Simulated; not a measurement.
Values are calculated unless marked as measured or tabulated.
Species: Ra IV. Configuration: [Hg] 6p5. Level of theory: scalar-relativistic Kohn-Sham, RPBE, spin-polarised, spherical densities, finite nucleus; open shells are filled with parallel spins first (spin-orbit coupling, left out, can overturn this in heavy ions); Fermi nuclear charge, rms radius 5.7211 fm (a radial shooting solver on a logarithmic mesh with Libxc functionals).

X-ray form factor f0, the Fourier transform of the density (f0(0) = 85):

sin(theta)/lambda (1/angstrom),f0 (electrons)
0.05,84.077
0.1,81.526
0.15,77.885
0.2,73.766
0.25,69.634
0.3,65.742
0.4,58.881
0.5,53.020
0.6,47.901
0.8,39.601
1,33.349
1.25,27.259
1.5,22.499
2,16.528

Cost: the run behind this took 0.39 s of wall time on one thread (processor not recorded).
